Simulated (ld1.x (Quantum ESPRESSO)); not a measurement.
**PBE TM dataset for K (Z = 19), scalar-relativistic all-electron reference.**

The input file (ld1.x (Quantum ESPRESSO) 7.5):

```
&input
   title='K', zed=19., rel=1, dft='PBE', iswitch=3,
   config='[Ar] 3d1 4s0 4p0',
   nld=3, rlderiv=4.55, eminld=-3.0, emaxld=5.0, deld=0.02
 /
 &inputp
   pseudotype=2, tm=.true., lloc=1,
   nlcc=.true.,
   file_pseudopw='K.UPF', file_wfcaegen='ae.wfc', file_wfcncgen='nc.wfc', file_beta='beta', file_chi='chi'
 /
3
4S  1  0   0.00   0.00  4.10  4.10  0.0
3D  3  2   1.00   0.00  4.20  4.20  0.0
3P  2  1   6.00   0.00  1.15  1.15  0.0
 &test
   configts(1)='3p6 3d1 4s0 4p0'
 /
```

Command:

```bash
ld1.x < K.in > K.out
```

Resulting log (shortened: banner, matrices, multipoles, cross overlaps and the repeated all-electron block are left out):

```
Program LD1 v.7.5
     --------------------------- All-electron run ----------------------------

     K
     scalar relativistic calculation

     atomic number is 19.00
     dft =PBE   lsd =0 sic =0 latt =0  beta=0.20 tr2=1.0E-14
     Exchange-correlation= PBE
                           (   1   4   3   4   0   0   0)
     mesh =1165 r(mesh) = 100.03909 a.u. xmin = -7.00 dx = 0.01250
     1 Ry =  13.60569312 eV, c = 137.03599908

     n l     nl                  e(Ry)          e(Ha)          e(eV)
     1 0     1S 1( 2.00)      -259.0004      -129.5002     -3523.8794
     2 0     2S 1( 2.00)       -26.0868       -13.0434      -354.9292
     2 1     2P 1( 6.00)       -20.7010       -10.3505      -281.6520
     3 0     3S 1( 2.00)        -2.7065        -1.3533       -36.8242
     3 1     3P 1( 6.00)        -1.4920        -0.7460       -20.3004
     3 2     3D 1( 1.00)        -0.0461        -0.0230        -0.6270
     4 0     4S 1( 0.00)        -0.2276        -0.1138        -3.0964
     4 1     4P 1( 0.00)        -0.1095        -0.0548        -1.4900

     final scf error:  9.3E-15 reached in  36 iterations

     Etot =   -1203.994835 Ry,    -601.997417 Ha,  -16381.184246 eV

     Ekin =    1211.215064 Ry,     605.607532 Ha,   16479.420460 eV
     Encl =   -2863.331936 Ry,   -1431.665968 Ha,  -38957.615633 eV
     Eh   =     514.782877 Ry,     257.391438 Ha,    7003.977844 eV
     Exc  =     -66.660839 Ry,     -33.330419 Ha,    -906.966917 eV

     normalization and overlap integrals

     s(1S/1S) =  1.000000  <r> =   0.0810  <r2> =    0.0088  r(max) =   0.0533
     s(2S/2S) =  1.000000  <r> =   0.3876  <r2> =    0.1781  r(max) =   0.3184
     s(2P/2P) =  1.000000  <r> =   0.3505  <r2> =    0.1524  r(max) =   0.2640
     s(3S/3S) =  1.000000  <r> =   1.2691  <r2> =    1.8656  r(max) =   1.0839
     s(3P/3P) =  1.000000  <r> =   1.4341  <r2> =    2.4451  r(max) =   1.1538
     s(3D/3D) =  1.000000  <r> =   8.1420  <r2> =   84.6943  r(max) =   7.7142
     s(4S/4S) =  1.000000  <r> =   4.8428  <r2> =   27.3895  r(max) =   3.8308
     s(4P/4P) =  1.000000  <r> =   7.1827  <r2> =   59.7676  r(max) =   6.0078

     ------------------------ End of All-electron run ------------------------

     --------------------- Generating NC pseudopotential ---------------------

      Generating local pot.: lloc=1, matching radius rcloc =   1.1500

      Computing core charge for nlcc:

       r > 0.70 : true rho core
       r < 0.70 : rho core = a sin(br)/r    a=   8.59  b=   3.63

      Integrated core pseudo-charge :   3.91

      Wfc   4S  rcut= 4.078  Using Troullier-Martins method

      Wfc   3D  rcut= 4.181  Using Troullier-Martins method

     ------------------- End of pseudopotential generation -------------------

     Computing logarithmic derivative in   4.53502
     Computing logarithmic derivative in   4.53502
     Computing the partial wave expansion
     R is outside the sphere for l=    0 j= 0.00
       no projector for channel:   1
     R is outside the sphere for l=    2 j= 0.00

     ---------------------- Testing the pseudopotential ----------------------

     K
     scalar relativistic calculation

     atomic number is 19.00   valence charge is  7.00
     dft =PBE   lsd =0 sic =0 latt =0  beta=0.20 tr2=1.0E-14
     mesh =1165 r(mesh) = 100.03909 xmin = -7.00 dx = 0.01250

     n l     nl             e AE (Ry)        e PS (Ry)    De AE-PS (Ry)
     2 1     3P   1( 6.00)       -1.49205       -1.49206        0.00001
     3 2     3D   1( 1.00)       -0.04608       -0.04608       -0.00000
     1 0     4S   1( 0.00)       -0.22758       -0.22758        0.00000
     3 1     4P   1( 0.00)       -0.10951       -0.10958        0.00007

     eps = 9.5E-15  iter = 11

     Etot =   -1203.994835 Ry,    -601.997417 Ha,  -16381.184246 eV
     Etotps =   -37.748476 Ry,     -18.874238 Ha,    -513.594175 eV

     Ekin =      17.206847 Ry,       8.603424 Ha,     234.111082 eV
     Encl =     -67.397445 Ry,     -33.698722 Ha,    -916.988948 eV
     Ehrt =      24.817872 Ry,      12.408936 Ha,     337.664345 eV
     Ecxc =     -12.343709 Ry,      -6.171855 Ha,    -167.944719 eV
     (Ecc =      -5.049183 Ry,      -2.524591 Ha,     -68.697628 eV)
     Epseu=      -0.032041 Ry,      -0.016020 Ha,      -0.435934 eV

     ---------------------- End of pseudopotential test ----------------------
```

Note: ghost state, extra bound levels that the all-electron valence spectrum of the same l lacks: s at -25.2 eV. A true bound ghost makes a file unfit for plane-wave use.

Generation and configuration tests took about 1.3 s on one core of a shared server CPU.

Transferability test of the new file with ld1.x, input:

```
&input
   title='K', zed=19., rel=1, dft='PBE', iswitch=2,
   config='[Ar] 3d1 4s0 4p0'
 /
 &test
   file_pseudo='K.UPF', nconf=7,
   configts(1)='3p6 3d1 4s0 4p0',
   configts(2)='3p6 3d0 4s1 4p0',
   configts(3)='3p6 3d0 4s0 4p0',
   configts(4)='3p6 3d0 4s0.5 4p0',
   configts(5)='3p6 3d0.5 4s0.5 4p0',
   configts(6)='3p6 3d0 4s0 4p1',
   configts(7)='3p5 3d0 4s1 4p0'
 /
```

```bash
ld1.x < K.test.in > K.test.out
```

Pseudopotential blocks of its output, shortened (energy terms left out; the distinct warnings before each block abridged to one line each):

```
     ---------------------- Testing the pseudopotential ----------------------

     n l     nl             e AE (Ry)        e PS (Ry)    De AE-PS (Ry)
     2 1     3P   1( 6.00)       -1.49205       -1.49206        0.00001
     3 2     3D   1( 1.00)       -0.04608       -0.04608       -0.00000
     1 0     4S   1( 0.00)       -0.22758       -0.22758        0.00000
     3 1     4P   1( 0.00)       -0.10951       -0.10958        0.00007

     eps = 8.5E-15  iter = 12

     Etot =   -1203.994835 Ry,    -601.997418 Ha,  -16381.184247 eV
     Etotps =   -37.748475 Ry,     -18.874238 Ha,    -513.594173 eV

     ---------------------- End of pseudopotential test ----------------------

          ---------------------- Testing the pseudopotential ----------------------

     n l     nl             e AE (Ry)        e PS (Ry)    De AE-PS (Ry)
     2 1     3P   1( 6.00)       -1.38276       -1.38037       -0.00239
     3 2     3D   1( 0.00)        0.00000        0.00000        0.00000
     1 0     4S   1( 1.00)       -0.17044       -0.17018       -0.00026
     3 1     4P   1( 0.00)       -0.05913       -0.05935        0.00021

     eps = 9.3E-15  iter = 11

     Etot =   -1204.175386 Ry,    -602.087693 Ha,  -16383.640768 eV
     Etotps =   -37.928923 Ry,     -18.964461 Ha,    -516.049282 eV
     dEtot_ae =      -0.180551 Ry
     dEtot_ps =      -0.180447 Ry,   Delta E=      -0.000104 Ry

     ---------------------- End of pseudopotential test ----------------------

          ---------------------- Testing the pseudopotential ----------------------

     n l     nl             e AE (Ry)        e PS (Ry)    De AE-PS (Ry)
     2 1     3P   1( 6.00)       -1.82895       -1.82268       -0.00627  !
     3 2     3D   1( 0.00)       -0.28002       -0.27436       -0.00566  !
     1 0     4S   1( 0.00)       -0.45678       -0.45620       -0.00059
     3 1     4P   1( 0.00)       -0.27572       -0.27574        0.00002

     eps = 5.9E-15  iter =  9

     Etot =   -1203.858303 Ry,    -601.929152 Ha,  -16379.326636 eV
     Etotps =   -37.612408 Ry,     -18.806204 Ha,    -511.742878 eV
     dEtot_ae =       0.136532 Ry
     dEtot_ps =       0.136068 Ry,   Delta E=       0.000464 Ry

     ---------------------- End of pseudopotential test ----------------------

          ---------------------- Testing the pseudopotential ----------------------

     n l     nl             e AE (Ry)        e PS (Ry)    De AE-PS (Ry)
     2 1     3P   1( 6.00)       -1.58916       -1.58525       -0.00391
     3 2     3D   1( 0.00)       -0.11236       -0.11107       -0.00130
     1 0     4S   1( 0.50)       -0.31483       -0.31421       -0.00063
     3 1     4P   1( 0.00)       -0.17550       -0.17552        0.00002

     eps = 8.0E-15  iter = 12

     Etot =   -1204.054743 Ry,    -602.027371 Ha,  -16381.999332 eV
     Etotps =   -37.808495 Ry,     -18.904248 Ha,    -514.410781 eV
     dEtot_ae =      -0.059908 Ry
     dEtot_ps =      -0.060020 Ry,   Delta E=       0.000112 Ry

     ---------------------- End of pseudopotential test ----------------------

          ---------------------- Testing the pseudopotential ----------------------

     n l     nl             e AE (Ry)        e PS (Ry)    De AE-PS (Ry)
     2 1     3P   1( 6.00)       -1.45649       -1.45501       -0.00148
     3 2     3D   1( 0.50)       -0.02812       -0.02819        0.00007
     1 0     4S   1( 0.50)       -0.21090       -0.21086       -0.00005
     3 1     4P   1( 0.00)       -0.09235       -0.09263        0.00028

     eps = 6.8E-15  iter = 20

     Etot =   -1204.085881 Ry,    -602.042940 Ha,  -16382.422985 eV
     Etotps =   -37.839510 Ry,     -18.919755 Ha,    -514.832755 eV
     dEtot_ae =      -0.091046 Ry
     dEtot_ps =      -0.091034 Ry,   Delta E=      -0.000011 Ry

     ---------------------- End of pseudopotential test ----------------------

          ---------------------- Testing the pseudopotential ----------------------

     n l     nl             e AE (Ry)        e PS (Ry)    De AE-PS (Ry)
     2 1     3P   1( 6.00)       -1.48995       -1.48349       -0.00646  !
     3 2     3D   1( 0.00)       -0.03349       -0.03269       -0.00080
     1 0     4S   1( 0.00)       -0.21941       -0.21892       -0.00048
     3 1     4P   1( 1.00)       -0.10196       -0.10191       -0.00005

     eps = 5.3E-15  iter = 13

     Etot =   -1204.061261 Ry,    -602.030630 Ha,  -16382.088016 eV
     Etotps =   -37.815259 Ry,     -18.907629 Ha,    -514.502808 eV
     dEtot_ae =      -0.066426 Ry
     dEtot_ps =      -0.066783 Ry,   Delta E=       0.000358 Ry

     ---------------------- End of pseudopotential test ----------------------

          BEWARE! Errors in PS-KS equations
     Warning: n=1, l=0 expected 0 nodes, found 1
     Warning: n=3, l=2 expected 0 nodes, found 1
     ---------------------- Testing the pseudopotential ----------------------

     n l     nl             e AE (Ry)        e PS (Ry)    De AE-PS (Ry)
     2 1     3P   1( 5.00)       -2.30865       -2.89458        0.58593  !
     3 2     3D   1( 0.00)       -0.59983       -0.59983        0.00000
     1 0     4S   1( 1.00)       -0.63218       -0.63218        0.00000
     3 1     4P   1( 0.00)       -0.42433       -0.34462       -0.07971  !

     eps = 4.3E-15  iter = 12

     Etot =   -1202.343089 Ry,    -601.171544 Ha,  -16358.711095 eV
     Etotps =   -35.894778 Ry,     -17.947389 Ha,    -488.373340 eV
     dEtot_ae =       1.651746 Ry
     dEtot_ps =       1.853697 Ry,   Delta E=      -0.201951 Ry

     ---------------------- End of pseudopotential test ----------------------
```
